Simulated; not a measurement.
`[SiH3]O[SiH2]Br` + H–F → `F[SiH2]O[SiH3]` + HBr at 500 K and 1 bar (ligand exchange at the Si–Br bond).

Isolated molecules relaxed with PBE0-D4/def2-TZVP; ΔE leaves out vibrations. CBS: MP2 limit from def2 TZ/QZ plus the TZ coupled-cluster correction, frozen cores. This one scheme is used for every species. For Br outer-core shells are correlated without core-valence functions, which leaves a few kJ/mol of doubt a bond. Scalar relativity is left out up to krypton. One conformer a species, not always the lowest.

| species | CCSD(T)/CBS energy (Eh) | H − E (kJ/mol) | S (J/(mol·K)) |
| --- | --- | --- | --- |
| `[SiH3]O[SiH2]Br` | -3229.78766 | 172.3 | 437.1 |
| H–F | -100.39570 | 39.4 | 188.7 |
| `F[SiH2]O[SiH3]` | -756.28164 | 174.7 | 408.2 |
| HBr | -2573.91920 | 30.5 | 213.7 |

H − E and S are ideal-gas, rigid-rotor, harmonic terms from PBE0-D4/def2-TZVP, for one conformer and one mirror image of each species. 1 Eh = 2625.50 kJ/mol, R = 8.31446 J/(mol·K).

Question: By hand: ΔE, ΔH, ΔS and ΔG.

Answer: ΔE = (-756.28164) + (-2573.91920) − (-3229.78766) − (-100.39570) = -0.01748 Eh = -45.9 kJ/mol. Δ(H − E) = 174.7 + 30.5 − 172.3 − 39.4 = -6.5, so ΔH = -52.4 kJ/mol. ΔS = 408.2 + 213.7 − 437.1 − 188.7 = -3.9 J/(mol·K). ΔG = -52.4 − 500 × (-3.9)/1000 = -50.4 kJ/mol.

Question: By hand: the equilibrium constant, and the temperature at which ΔG would vanish if ΔH and ΔS stayed fixed.

Answer: log₁₀ K = −ΔG/(RT ln 10) = 5.3. ΔG = 0 at ΔH/ΔS = 13436 K, far beyond where these terms or the molecules hold.

The number of gas molecules stays the same, so ΔS is small and ΔH decides. A doubt of 5 kJ/mol in ΔE shifts log₁₀ K by 0.5 here. Other conformers and mirror images would add mixing entropy, several J/(mol·K) or more a flexible species. Modes under 60 cm⁻¹, often nearly free rotors, make the harmonic entropy too high. These are equilibria of isolated gas molecules and say nothing of rates. Largest T1 diagnostic: 0.011 (customary marks: 0.02 for closed shells, 0.045 for open ones).

Wall-clock times of runs on species here (2 to 9 atoms): PBE0-D4/def2-TZVP relaxation (4 runs), 0.76 to 56 s each on 2 threads, plus one NVIDIA H100 GPU for one of the runs; PBE0-D4/def2-TZVP vibrational analysis (4 runs), 1.2 s to 2.1 min each on 2 threads, plus one NVIDIA H100 GPU for one of the runs. The processor was AMD EPYC 7R13 (where recorded). Some hosts and some GPUs were shared, so the times are rough. The program was a development build.
